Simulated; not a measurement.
The gradient vanishes at this geometry of [C2H7Si]+.

```xyz
10

C     -1.5745     0.2532     0.1761
Si    -0.1503    -0.8932     0.4797
C      1.6644     0.1989    -0.0730
H     -1.4723     0.7711    -0.7901
H     -2.4724    -0.3951     0.1408
H     -1.7202     0.9790     0.9879
H      0.2956    -1.8257    -0.6411
H      1.5450     0.4857    -1.1212
H      2.4375    -0.5408     0.1548
H      1.4473     0.9668     0.6860
```
Charge +1, spin multiplicity 3.

Question: Minimum or saddle, according to PBE/def2-TZVP, unrestricted as run?

Answer: Minimum. Vibrational wavenumbers (cm⁻¹): 50, 102, 116, 250, 375, 489, 520, 578, 691, 750, 835, 1050 (the lowest ones). At this level the state lies 72.5 kcal/mol above the end found at multiplicity 1. At this point <S²> = 2.00.
